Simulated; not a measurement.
Program: an electronic-structure code.

Input:

```yaml
crystal:
  lattice:
    - [6.4, 0.0, 0.0]
    - [-4.8, 8.313844, 0.0]
    - [0.0, 0.0, 5.0624]
  atoms:
    - { symbol: Hf, position: [0.02129146, 0.02385224, -0.01667835] }
    - { symbol: Hf, position: [0.19518067, 0.25092365, 0.51865736] }
    - { symbol: Hf, position: [0.02419884, 0.35613625, 0.0363106] }
    - { symbol: Hf, position: [0.20158147, 0.58625077, 0.54849232] }
    - { symbol: Hf, position: [-0.01814197, 0.64646056, 0.03035888] }
    - { symbol: Hf, position: [0.17158639, 0.90197486, 0.49003045] }
    - { symbol: Hf, position: [0.46279577, -0.01329656, -0.00174131] }
    - { symbol: Hf, position: [0.70694851, 0.23059463, 0.55153758] }
    - { symbol: Hf, position: [0.48408092, 0.32290238, 0.04531544] }
    - { symbol: Hf, position: [0.67558583, 0.57493375, 0.5350845] }
    - { symbol: Hf, position: [0.49704942, 0.68283183, 0.03502212] }
    - { symbol: Hf, position: [0.68565965, 0.90906931, 0.46963536] }
    - { symbol: H, position: [0.87929737, 0.46467421, 0.31243014] }
basis:
  ecutwfc: 420.0
kpoints:
  mp_grid: { grid: [3, 2, 3] }
hamiltonian:
  xc: lda
scf:
  occupations: { method: fermi_dirac, width: 0.05 }
  lower_state_search: "off"
  max_iter: 50
md:
  timestep: 50.0
  n_steps: 25
  ensemble: nve
  temperature: 840.0
  initial_velocities: maxwell_boltzmann
  seed: 989846
```

Command:

```bash
$ dft run input.yaml --threads 4 --pin off --max-ram 10240MiB --backend cpu --events-out ev --progress --plain --runs-dir out
```

Problem. What happens when this is run, and what is wrong with the input?

Solution. The time step is many times too long. The program accepted the input, but its numbers aren't properties of this system. The run ended with an error.

```
md step     0: t =     0.00 fs  T =   840.0 K  F+E_penalty+E_count = -185736.84776431 eV  E_kin = 1.302941 eV  conserved = -185735.54482352 eV  (11 SCF iters)
md step     1: t =    50.00 fs  T = 472241.2 K  F+E_penalty+E_count = -185732.83903398 eV  E_kin = 732.502748 eV  conserved = -185000.33628593 eV  (13 SCF iters)
md step     2: t =   100.00 fs  T = 1457429.4 K  F+E_penalty+E_count = -185705.99115831 eV  E_kin = 2260.647936 eV  conserved = -183445.34322233 eV  (13 SCF iters)
md step     3: t =   150.00 fs  T = 2591279050.2 K  F+E_penalty+E_count = -183353.56492079 eV  E_kin = 4019384.727110 eV  conserved = 3836031.16218877 eV  (14 SCF iters)
md step     4: t =   200.00 fs  T = 11653670230.3 K  F+E_penalty+E_count = -183923.06223029 eV  E_kin = 18076240.818367 eV  conserved = 17892317.75613670 eV  (18 SCF iters)
Error: SCF: the overlap matrix is not positive definite, so this SCF or pass stopped before solving anything: energies and bands computed with it would not be physical. With PAW pseudopotential files every eigenvalue of that matrix must be above 0; at 10 of 10 k-points the lowest is not, and the …
```

The LDA dynamics run behind this (13 atoms in its input) lasted 3.7 min of wall time on 4 threads of Intel Xeon 6975P-C (Granite Rapids), with a peak memory of 1.6 GiB. The host was shared, and the program was a development build.
